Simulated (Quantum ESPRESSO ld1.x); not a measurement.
Question: Np63+, 30 electrons, occupied as [Ar] 3d10 4s2. All-electron calculation, Dirac Kohn-Sham, LDA (Slater exchange, Perdew-Zunger correlation), spin-unpolarised, spherical densities, point nucleus. Program: ld1.x of Quantum ESPRESSO 7.5.

Spin-orbit splittings of the eigenvalues, e(l+1/2) - e(l-1/2), with zeta = 2 splitting/(2l+1) and mean radii in bohr:

shell  occ.  splitting (eV)  zeta (eV)  <r> j=l-1/2  <r> j=l+1/2
2p        6            4060       2706      0.04483      0.05514
3p        6               ?          ?       0.1331       0.1504
3d       10           202.0      80.78       0.1291       0.1342

Estimate the 3p splitting.

Answer: 981.6 eV (zeta = 654.4 eV).

The calculation behind this took 0.7 s on one thread (processor not recorded).
